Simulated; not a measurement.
`[OH][AlH][SiH2]P` + `[NH2][ZnH]` → `P[NH][ZnH]` + `[OH][AlH][SiH3]`  (cleavage of the P–Si bond)

Computed with an electronic-structure code on PBE0-D4/def2-TZVP structures; ΔE is electronic, products minus reactants. CBS: MP2 limit from def2 TZ/QZ plus the TZ coupled-cluster correction, frozen cores. Functionals use def2-TZVPP. Scalar relativity is left out up to krypton. One conformer a species, not always the lowest.

`[OH][AlH][SiH2]P`:

```xyz
10

O     0.416   -2.493    0.185
Al    0.556   -1.102   -0.780
Si    0.691    1.009    0.427
P    -1.389    1.892    0.704
H     0.285   -3.371   -0.172
H     0.464   -1.240   -2.362
H     1.274    0.897    1.793
H     1.466    2.052   -0.307
H    -1.975    0.678    1.155
H    -1.789    1.678   -0.644
```

`[NH2][ZnH]`:

Cartesian coordinates in Å:
```
N -0.771 0.112 -0.301
Zn 0.841 -0.338 0.405
H -0.865 0.251 -1.296
H -1.360 0.780 0.174
H 2.155 -0.806 1.017
```

`P[NH][ZnH]`:

```xyz
7

P     0.398    0.743   -1.317
N     0.364    0.587    0.373
Zn   -0.398   -0.740    1.369
H    -0.960    0.480   -1.671
H     0.802   -0.563   -1.732
H     0.839    1.357    0.815
H    -1.046   -1.863    2.164
```

`[OH][AlH][SiH3]`:

Z-matrix (Å, degrees):
```
Si
Al 1 2.447
H 1 1.492 2 110.4
H 1 1.488 2 112.9 3 -120.8
H 1 1.492 2 110.7 3 118.0
O 2 1.698 1 116.2 3 114.7
H 2 1.590 1 124.9 3 -65.0
H 6 0.956 2 123.1 1 -179.6
```

```tsv
level	ΔE (kJ/mol)
r2SCAN0-D4	41.0
PBE-QIDH	38.9
r2SCAN0	40.4
HF/def2-SVP	11.6
MP2/def2-TZVPP	37.4
SCS-MP2/def2-TZVPP	30.4
MP2/def2-QZVPP	38.7
SCS-MP2/def2-QZVPP	31.9
```

Task: What does CCSD(T)/CBS give? (Estimate.)

Result: Computed: +39.0 kJ/mol. The listed levels differ from it by 2.0, -0.1, 1.4, -27.4, -1.6, -8.6, -0.3, -7.1 kJ/mol.

Largest T1 diagnostic among the species: 0.016.

In def2-TZVPP, CCSD(T) changes the Hartree–Fock value by +20.7 kJ/mol (the triples alone add +3.2 kJ/mol) and MP2 by +22.0 kJ/mol. From BLYP to BHLYP (50 % exact exchange), in def2-TZVPP and without D4, ΔE moves by −9.3 kJ/mol.

Wall-clock times of runs on species here (5 to 10 atoms): CCSD(T)/def2-SVP single point (2 runs), 1.2 to 3.7 s each; PBE0-D4/def2-TZVPP single point (4 runs), 1.3 to 5 s each; r2SCAN0-D4/def2-TZVPP single point (4 runs), 2.2 to 8 s each; MP2/def2-QZVPP single point (2 runs), 13 to 29 s each; PBE0-D4/def2-TZVP vibrational analysis (4 runs), 24 s to 3.2 min each; CCSD(T)/def2-TZVPP single point (2 runs), 29 s to 7.9 min each. They ran on 2 threads of Arm Neoverse V1 (where recorded). Some hosts were shared, and the program was a development build.
